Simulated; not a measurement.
An input meant for the cluster Ag3O⁺ (charge 1, singlet; atoms displaced at random, 0.03 Å in each coordinate).

```yaml
crystal:
  periodic: [false, false, false]
  atoms:
    - {symbol: Xx, position_ang: [1.762062, -1.118924, 0.061920]}
    - {symbol: Ag, position_ang: [-1.781136, -0.936742, -0.472153]}
    - {symbol: Ag, position_ang: [0.059248, 2.086880, 0.341511]}
    - {symbol: O, position_ang: [0.005049, -0.011125, 0.048391]}
basis:
  gaussian: {orbitals: def2-TZVP}
total_charge: 1
hamiltonian: {xc: {name: r2SCANh}, dispersion: d3bjatm}
scf: {omitted_lower_state_checks: [starts]}
output: {forces: true}
```

```sh
$ dft run in.yaml --threads 4 --pin off --events-out ev --progress --plain --max-ram 3916MiB
```

Q: Predict how the program answers.

A: The program refused the input. An element symbol is wrong.
```
Error: YAML parse error: error: line 4 column 16: `Xx` is not an element symbol (H … Og, case-exact)
 --> <input>:4:16
2 |   periodic: [false, false, false]
3 |   atoms:
4 |     - {symbol: Xx, position_ang: [1.762062, -1.118924, 0.061920]}
5 |     - {symbol: Ag, position_ang: [-1.781136, -0.936742, -0.472153]}
6 |     - {symbol: Ag, position_ang: [0.059248, 2.086880, 0.341511]}
```

Timing: the run behind this (4 atoms in its input) lasted 0.05 s of wall time on 4 threads of Arm Neoverse V2. The host was shared, so the time is rough. The program was a development build.
